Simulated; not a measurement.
Program: an electronic-structure code. Geometries: PBE0-D4/def2-TZVP. ΔE: electronic, gas phase. CCSD(T)/CBS adds triple-zeta CCSD(T) − MP2 to the extrapolated MP2 energy (def2 sets, frozen cores). This one scheme is used for every species. Functionals use def2-TZVPP. B3LYP here is the variant with VWN-RPA as its local correlation; programs differ in this. One conformer a species, not always the lowest.

Reaction (substitution at a C–N bond): `OCNBF` + `C[SiH2]N` → `C[SiH2]NCO` + `NBF`

`OCNBF`:

Cartesian coordinates in Å:
```
O 0.045 0.948 1.560
C 0.557 0.625 0.284
N -0.477 0.027 -0.488
B -0.561 -1.328 -0.802
F -1.615 -1.772 -1.491
H 0.679 1.512 2.010
H 0.927 1.532 -0.213
H 1.382 -0.094 0.356
H -1.237 0.646 -0.730
H 0.299 -2.097 -0.485
```

`C[SiH2]N`:

Cartesian coordinates in Å:
```
C -0.887 -0.993 0.429
Si -0.156 0.464 -0.489
N 1.453 0.905 -0.066
H -1.908 -1.188 0.087
H -0.924 -0.803 1.505
H -0.298 -1.899 0.266
H -1.012 1.656 -0.237
H -0.149 0.147 -1.944
H 1.647 1.368 0.806
H 2.234 0.342 -0.359
```

`C[SiH2]NCO`:

Cartesian coordinates in Å:
```
C -0.042 1.042 -1.958
Si 0.926 0.419 -0.487
N 0.190 -0.870 0.387
C -0.880 -0.726 1.323
O -0.576 -1.248 2.595
H -1.025 1.411 -1.653
H -0.191 0.250 -2.695
H 0.489 1.865 -2.446
H 1.107 1.550 0.467
H 2.250 -0.080 -0.947
H 0.400 -1.827 0.151
H -1.131 0.343 1.387
H -1.782 -1.263 1.013
H 0.266 -0.866 2.863
```

`NBF`:

```xyz
6

N    -0.027    0.630    0.363
B     0.019   -0.595   -0.289
F     0.168   -0.622   -1.618
H    -0.136    0.706    1.358
H     0.047    1.510   -0.119
H    -0.071   -1.630    0.305
```

Is it downhill or uphill in electronic energy at CCSD(T)/CBS, and by how much? (Best estimate.)

Computed: Downhill: ΔE = -7.9 kJ/mol.

What do these levels give: r2SCAN-D4, B3LYP-D4, ωB97M-V, PBE0, B3LYP, HF/def2-TZVPP, SCS-MP2/def2-TZVPP, MP2/def2-QZVPP, SCS-MP2/def2-QZVPP, HF/CBS(def2), MP2/CBS(def2), CCSD/CBS(def2)? (Best estimate.)

The program gave: r2SCAN-D4 -9.3, B3LYP-D4 -9.9, ωB97M-V -8.9, PBE0 -7.9, B3LYP -7.1, HF/def2-TZVPP -5.0, SCS-MP2/def2-TZVPP -7.6, MP2/def2-QZVPP -8.3, SCS-MP2/def2-QZVPP -7.3, HF/CBS(def2) -4.8, MP2/CBS(def2) -8.1, CCSD/CBS(def2) -7.1 kJ/mol.

Largest T1 diagnostic among the species: 0.012.

In def2-TZVPP, CCSD(T) changes the Hartree–Fock value by −3.3 kJ/mol (the triples alone add −0.8 kJ/mol) and MP2 changes it by −3.6 kJ/mol.

Wall times of runs on species here (6 to 14 atoms): PBE0-D4/def2-TZVPP single point (4 runs), 0.45 to 2.5 s each on 2 to 4 threads; B3LYP-D4/def2-TZVPP single point (4 runs), 0.6 to 4.1 s each on 2 to 4 threads; wB97M-V/def2-TZVPP single point (4 runs), 1.6 to 11 s each on 2 to 4 threads; MP2/def2-QZVPP single point (3 runs), 11 to 20 s each on 2 to 4 threads; PBE0-D4/def2-TZVP vibrational analysis (2 runs), 11 to 96 s each on 2 threads; CCSD(T)/def2-QZVPP single point, 2.8 min on 2 threads. They ran on Arm Neoverse V2 or Intel Xeon Platinum 8559C (where recorded). Some hosts were shared, so the times are rough. The program was a development build.
